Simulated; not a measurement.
`[CH3][Ge]([F])([SiH3])[Cl]` + `OCF` → `FCO[SiH3]` + `[CH3][GeH]([F])[Cl]` at 700 K and 1 bar (cleavage of the Si–Ge bond).

Computed with an electronic-structure code on PBE0-D4/def2-TZVP structures; ΔE is electronic, products minus reactants. CBS: MP2 limit from def2 TZ/QZ plus the TZ coupled-cluster correction, frozen cores. For Ge outer-core shells are correlated without core-valence functions, which leaves a few kJ/mol of doubt a bond. Scalar relativity is left out up to krypton. Each species was taken in one conformer, which may not be the lowest.

```
                     species  CCSD(T)/CBS energy (Eh)  H − E (kJ/mol)  S (J/(mol·K))
`[CH3][Ge]([F])([SiH3])[Cl]`              -2966.52107           264.4          537.3
                       `OCF`               -214.81254           157.9          312.7
                 `FCO[SiH3]`               -505.12324           222.0          409.6
       `[CH3][GeH]([F])[Cl]`              -2676.23424           192.1          431.2
```

H − E and S are ideal-gas, rigid-rotor, harmonic terms from PBE0-D4/def2-TZVP, for one conformer and one mirror image of each species. 1 Eh = 2625.50 kJ/mol, R = 8.31446 J/(mol·K).

Task: By hand: ΔE, ΔH, ΔS and ΔG.

Result: ΔE = (-505.12324) + (-2676.23424) − (-2966.52107) − (-214.81254) = -0.02387 Eh = -62.7 kJ/mol. Δ(H − E) = 222.0 + 192.1 − 264.4 − 157.9 = -8.2, so ΔH = -70.9 kJ/mol. ΔS = 409.6 + 431.2 − 537.3 − 312.7 = -9.2 J/(mol·K). ΔG = -70.9 − 700 × (-9.2)/1000 = -64.5 kJ/mol.

Task: By hand: the equilibrium constant, and the temperature at which ΔG would vanish if ΔH and ΔS stayed fixed.

Result: log₁₀ K = −ΔG/(RT ln 10) = 4.8. ΔG = 0 at ΔH/ΔS = 7707 K, far beyond where these terms or the molecules hold.

The number of gas molecules stays the same, so ΔS is small and ΔH decides. A doubt of 5 kJ/mol in ΔE shifts log₁₀ K by 0.4 here. Other conformers and mirror images would add mixing entropy, several J/(mol·K) or more a flexible species. These are equilibria of isolated gas molecules and say nothing of rates. Largest T1 diagnostic: 0.012 (customary marks: 0.02 for closed shells, 0.045 for open ones).

Wall-clock times of runs on species here (6 to 11 atoms): PBE0-D4/def2-TZVP relaxation (4 runs), 6.5 to 45 s each on 2 to 4 threads, plus one NVIDIA H100 GPU for one of the runs; PBE0-D4/def2-TZVP vibrational analysis (4 runs), 24 s to 2 min each on 2 to 4 threads, plus one NVIDIA H100 GPU for one of the runs. They ran on AMD EPYC 7R13 or Arm Neoverse V1 (where recorded). Some hosts and some GPUs were shared, so the times are rough. The program was a development build.
